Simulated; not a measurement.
Harmonic frequencies (cm⁻¹) at PBE0-D4/def2-TZVP from the program: 62, 124, 195, 354, 372, 428, 507, 528, 612, 619, 653, 689, 756, 828, 909, 936, 950, 988, 1124, 1301, 1428, 1630, 1699, 2226, 2233, 2247, 3169, 3277, 3553, 3658.

Each molecule was computed in one conformer, which needn't be the lowest.

(1) Which molecule is it?
A. `C=CN[SiH2]S`
B. `[SiH3]C1NCS1`
C. `C=C(N)S[SiH3]`
D. `C=NCS[SiH3]`

## Answers

(1) C.

Wall-clock times of runs on species here: PBE0-D4/def2-TZVP vibrational analysis (4 runs), 2.4 to 3.5 min each. They ran on 4 threads of virtual AMD Turin (where recorded). Some shared hosts; development build.
